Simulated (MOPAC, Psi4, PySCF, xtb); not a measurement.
Interaction energy of C3H6O ··· H4OSi (SMILES CC(C)=O and O[SiH3]). Monomers: optimised at B3LYP-D3(BJ) (def2-TZVP), held rigid. Orientation: lowest of the rigid-body minima from ten starts at GFN2-xTB. Only R, the distance of the centres of mass, is varied, so the lowest point isn't the relaxed dimer.

- GFN1-xTB (xtb)
- PM3, restricted, heats of formation (MOPAC)
- RMP2/3-21G = restricted MP2 (frozen core)/3-21G, no counterpoise correction (PySCF 2.14.0)
- SAPT0/jun-cc-pVDZ, frozen core (Psi4)

Interaction energies in kcal/mol; the last columns give the difference from SAPT0:

```csv
R / Å,GFN1-xTB,PM3,RMP2/3-21G,SAPT0/jun-cc-pVDZ,GFN1-xTB − SAPT0/jun-cc-pVDZ,PM3 − SAPT0/jun-cc-pVDZ,RMP2/3-21G − SAPT0/jun-cc-pVDZ
3.74,5.80,24.81,-0.37,3.16,2.64,21.65,-3.52
3.89,-1.25,13.37,-8.85,-3.25,2.01,16.62,-5.60
4.13,-5.90,0.29,-13.89,-7.38,1.48,7.67,-6.50
4.32,-6.73,-1.94,-14.04,-7.99,1.26,6.05,-6.05
4.48,-6.55,-1.27,-12.97,-7.69,1.14,6.42,-5.28
4.68,-5.83,-0.87,-11.00,-6.86,1.03,5.99,-4.14
5.06,-4.10,-1.14,-7.01,-5.01,0.92,3.87,-2.00
5.36,-2.94,-0.91,-4.49,-3.80,0.86,2.89,-0.69
5.85,-1.76,-0.58,-2.15,-2.46,0.70,1.88,0.31
6.51,-1.03,-0.35,-1.08,-1.46,0.42,1.11,0.38
7.53,-0.55,-0.18,-0.55,-0.74,0.19,0.56,0.19
8.85,-0.29,-0.09,-0.28,-0.37,0.08,0.27,0.09
```

GFN1-xTB is furthest from SAPT0/jun-cc-pVDZ at 3.74 (2.64 kcal/mol, above); its mean absolute difference over the points is 1.06 kcal/mol.

PM3 is furthest from SAPT0/jun-cc-pVDZ at 3.74 (21.65 kcal/mol, above); its mean absolute difference over the points is 6.25 kcal/mol.

RMP2/3-21G is furthest from SAPT0/jun-cc-pVDZ at 4.13 (-6.50 kcal/mol, below); its mean absolute difference over the points is 2.90 kcal/mol.
